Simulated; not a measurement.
Species: No24+. Configuration: [Xe] 4f14 5d10. All-electron calculation, scalar-relativistic Kohn-Sham, LDA (Slater exchange, Perdew-Wang correlation), spin-unpolarised, spherical densities, finite nucleus; Fermi nuclear charge, rms radius 5.9 fm (estimated from 0.836 A^(1/3) + 0.57 fm). Program: a radial shooting solver on a logarithmic mesh with Libxc functionals.

Normalised radial functions P(r) = r R(r), r in bohr:

r               4p       6s
0.0007472   0.0108   0.1137
0.0009808   0.0165   0.1324
0.001287    0.0252   0.1523
0.001703    0.0388   0.1733
0.002236    0.0589   0.1922
0.002958    0.0899   0.2073
0.003883    0.1346   0.2137
0.005138    0.2013   0.2056
0.006744    0.2925   0.1767
0.008852    0.4143   0.1201
0.01171     0.5707   0.0288
0.01537     0.7380  -0.0873
0.02034     0.8847  -0.2136
0.0267      0.9281  -0.2999
0.03505     0.7719  -0.2907
0.04637     0.3136  -0.1316
0.06086    -0.3890   0.1453
0.08053    -1.0972   0.3987
0.1057     -1.2771   0.3745
0.1387     -0.5689  -0.0216
0.1836      0.8518  -0.5125
0.241       1.9788  -0.4886
0.3188      2.0526   0.2192
0.4185      1.2740   0.8124
0.5537      0.4620   0.3831
0.7268      0.0962  -0.7451
0.954       0.0099  -1.3121
1.262       0.0004  -0.8633
1.657       0.0000  -0.2629
2.192       0.0000  -0.0312
2.877       0.0000  -0.0013

4p: eigenvalue -2112.1 eV, 2 radial nodes at r = 0.0528, 0.156 bohr, <r> = 0.295 bohr, 90 % of the charge inside 0.425 bohr. 6s (empty): eigenvalue -539.19 eV, 5 radial nodes at r = 0.0126, 0.0532, 0.137, 0.297, 0.610 bohr, <r> = 0.949 bohr, 90 % of the charge inside 1.31 bohr.

Timing: the calculation behind this took 7.8 s on one thread (processor not recorded).
